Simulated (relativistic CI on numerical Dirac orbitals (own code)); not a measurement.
What each ingredient does to the levels of Mc¹¹²⁺

Base calculation: Dirac-Coulomb-Breit CI, separate exchange-only KLI orbitals for each configuration, model QED, unscaled Slater integrals.

CI space (outside the closed core 1s2): 2s, 2p, 3s, 3p, 3d, 4s, 4p, 4d, 4f, 5s, 5p, 5d, 5f, 5g. Levels of other configurations are missing.

Variants: (1) P86 correlation estimate; (2) Breit term removed. Shifts of the energy above 2s 2S_1/2, in eV, for the lowest level and the first level of each name with at least 55 % of one term (blank where a level changes its place among those of its configuration and J or its character, or is not in the variant):

```tsv
Level	Base	Δ(1)	Δ(2)
2s 2S_1/2	0.0	0.0	0.0
2p 2P°_1/2	236.6	-0.1	-94.0
2p 2P°_3/2	13863.4	-0.1	+36.6
3s 2S_1/2	34686.7	+1.2	+61.4
3p 2P°_1/2	34728.2	+1.3	+41.4
3p 2P°_3/2	38800.5	+1.3	+68.8
3d 2D_3/2	38802.3	+1.5	+82.4
3d 2D_5/2	39630.5	+1.5	+83.0
4s 2S_1/2	46126.4	+1.8	+74.7
4p 2P°_1/2	46140.3	+1.9	+67.4
4p 2P°_3/2	47817.5	+1.9	+77.2
4d 2D_3/2	47818.8	+1.9	+82.8
4f 2F°_5/2	48172.4	+2.0	+83.3
4d 2D_5/2	48173.4	+1.9	+83.1
4f 2F°_7/2	48335.5	+2.0	+83.3
5s 2S_1/2	51153.7	+2.2	+79.1
5p 2P°_1/2	51159.9	+2.3	+75.6
5p 2P°_3/2	51999.2	+2.3	+80.2
5d 2D_3/2	52000.0	+2.3	+83.0
5f 2F°_5/2	52181.4	+2.3	+83.3
5d 2D_5/2	52181.8	+2.3	+83.2
5g 2G_7/2	52265.4	+2.3	+83.3
```

At this charge energies of transitions that change n are usually good to better than 1 %, and those within a shell (Δn = 0) to a few per cent.

Ionisation energy from the two ground configurations alone: base 59310.8 eV; Breit term removed 59394.4 eV.

Timing: 3 timed runs behind this needed 0.19 to 0.62 s of wall time each, on one thread (processor not recorded).
